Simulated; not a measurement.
Input for the program: U-CCSD(T)/cc-pV(T+d)Z on AlH5O2 (SMILES O.[OH][AlH2]), a point of a bond scan (R = 1.170 Å). Files ending in .json are basis or fitting sets from the Basis Set Exchange.

Input:
```yaml
crystal:
  periodic: [false, false, false]
  atoms:
    - {symbol: Al, position_ang: [0.63692755, -0.33807425, -0.21650134]}
    - {symbol: H, position_ang: [1.18157590, -1.61422183, 0.54739200]}
    - {symbol: H, position_ang: [1.63708861, 0.67314437, -0.92459902]}
    - {symbol: O, position_ang: [-0.97879255, -0.43238693, -0.86834801]}
    - {symbol: H, position_ang: [-1.40640006, -1.25386387, -1.10928588]}
    - {symbol: O, position_ang: [-0.12701361, 0.91550239, 1.16270811]}
    - {symbol: H, position_ang: [-1.22662760, 0.89778438, 0.76237265]}
    - {symbol: H, position_ang: [0.19748522, 1.82424557, 1.11703438]}
basis:
  gaussian:
    orbitals: cc-pV_T+d_Z.json
correlation: {method: ccsd_t, electrons: outside_noble_gas}
scf: {omitted_lower_state_checks: [cluster_reference]}
magnetization: {spin_polarized: true, initial_magnetization: 0}
```

Program output:

```
WARN dft: RAYON_NUM_THREADS=1 ignored (pool sized by the plan → 1); use --threads N
Functional definition: HF
these checks for a lower state are left out or cut short: cluster_reference
integrals: 0.82 GiB planned
979 factors; integrals over basis functions are off by at most 1.1e-3 eV
mean field: 0.54 GiB planned
mean field evaluation 1: about -10735.6246 eV, gradient 3.2e1 eV
mean field evaluation 2: about -10735.6294 eV, gradient 3.2e1 eV
mean field evaluation 4: about -10739.4468 eV, gradient 1.9e0 eV
mean field evaluation 8: about -10739.4780 eV, gradient 3.2e-4 eV
mean field -10739.47800118 eV, -394.6685370636 hartree, gradient 2.7e-6 eV, S^2 0.000000; 0 other end points of the search recorded, 0 dependent functions left out
7 core orbitals not correlated
reference -10739.47800118 eV, -394.6685370636 hartree; 10, 10 occupied and 152, 152 virtual orbitals, 979 factors
second order -16.53932284 eV of doubles, -0.00000000 eV of singles
coupled cluster: 1.54 GiB planned
cycle   1  -16.60972322 eV  change   -7.0e-2 eV  update   8.4e-2
cycle   2  -17.01214381 eV  change   -4.0e-1 eV  update   2.5e-2
cycle   3  -17.10545153 eV  change   -9.3e-2 eV  update   1.3e-2
cycle   4  -17.09885138 eV  change    6.6e-3 eV  update   2.9e-3
cycle   5  -17.09807161 eV  change    7.8e-4 eV  update   1.5e-3
cycle   6  -17.09858514 eV  change   -5.1e-4 eV  update   4.4e-4
cycle   7  -17.09843253 eV  change    1.5e-4 eV  update   1.9e-4
cycle   8  -17.09840034 eV  change    3.2e-5 eV  update   5.7e-5
cycle   9  -17.09840906 eV  change   -8.7e-6 eV  update   2.2e-5
perturbative correction -0.54832382 eV, -0.0201505286 hartree
Total energy: -10757.12473405 eV, -395.3170425354 hartree
Checks for a lower state left out: cluster_reference
```

Self-consistency was reached.

Cost: about 4 core-minutes (a rough figure).
